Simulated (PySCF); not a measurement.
# Electric field gradients of RuCp(CO)2(PH2), C$_{7}$H$_{7}$O$_{2}$PRu

Bonds: Ru1-C2, Ru1-C3, Ru1-C4, Ru1-C5, Ru1-C6, Ru1-C12, Ru1-C14, Ru1-P16, C2-C3, C2-C6, C3-C4, C4-C5, C5-C6, C12-O13, C14-O15. C2 carries H7; C3 carries H8; C4 carries H9; C5 carries H10; C6 carries H11; P16 carries H17, H18.

Method: field gradients with picture change at PBE0/pcSseg-1 (x2c-TZVPall-2c with s functions decontracted on Ru, pcSseg-1 with s functions decontracted on P), two-component X2C with spin–orbit coupling (screened-nuclear two-electron part), isolated molecule, Gaussian nuclear model, structure from PBE0-D3(BJ)/def2-SVP; PySCF 2.14 with density-fitted X2C routines.

Quadrupole moments (barn): 17O -0.02558.

Task: Give Vzz, the asymmetry η and eQq/h.

Result: 
```csv
nucleus,atoms,Vzz (au),η,eQq/h (MHz)
17O,O13/O15,0.196,0.07,-1.18
```

Task: What do the heavy atoms' gradients become without picture change?

Result: 
```
atoms  with picture change  without
  Ru1                1.158    1.112
```

Vzz in au. Without picture change the untransformed operator acts on decoupled orbitals, whose amplitude near the nucleus is too large, though p and d parts of opposite sign can make the total fall.

The PySCF run behind this (18 atoms in its input) took 14 min of wall time on one thread of Arm Neoverse V2, with a peak memory of 2.3 GiB. The host was shared, so the time is rough.
